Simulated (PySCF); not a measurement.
CH$_{6}$BeGeO (SMILES C[O][Be][GeH3]), singlet, at a GFN2-xTB geometry (such geometries of metal compounds can be far from the true shape); PBE0/6-31G (PySCF).

This input is right and runs as meant.

Here is a job for PySCF.
```python
from pyscf import gto, scf, dft

mol = gto.Mole()
mol.atom = '''
    Be   -0.37877050   -0.16709635   -0.58893325
    O    -1.09479227   -0.48297265   -1.70224338
    C    -1.81834204   -0.80216996   -2.82725845
    H    -2.54186154   -0.01056088   -3.04470040
    H    -1.14785005   -0.91495232   -3.68465394
    H    -2.35696769   -1.74200720   -2.67235596
    Ge    0.74471562    0.32853472    1.15792490
    H     1.24082627   -0.77225713    2.05342298
    H     2.03912712    1.07937027    1.01464145
    H     0.11929856    1.19248250    2.21727990
'''
mol.basis = '6-31g'
mol.verbose = 4
mol.build()

mf = dft.RKS(mol)
mf.xc = 'pbe0'
mf.kernel()
```

It converges to -2207.90704 Eh.

Edit:
```diff
 mf = dft.RKS(mol)
-mf.xc = 'pbe0'
+mf.xc = '0.25*HF + PBE, PBE'
 mf.kernel()
```

Problem. Predict the outcome of the edited job.

Solution. The exchange weights add up to more than one. The run ends without an error, but with the wrong result: -2231.87499 Eh against -2207.90704 Eh for the correct input (-23.97 Eh). Signs: functional in use 0.25*HF + PBE, PBE in place of pbe0.

Edit:
```diff
 mf = dft.RKS(mol)
-mf.xc = 'pbe0'
+mf.xc = '0.25*HF + 0.75*PBE + PBE'
 mf.kernel()
```

Problem. Predict the outcome of the edited job.

Solution. The text has no comma between exchange and correlation. The run ends without an error, but with the wrong result: -2306.53183 Eh against -2207.90704 Eh for the correct input (-98.62 Eh). Signs: functional in use 0.25*HF + 0.75*PBE + PBE in place of pbe0.
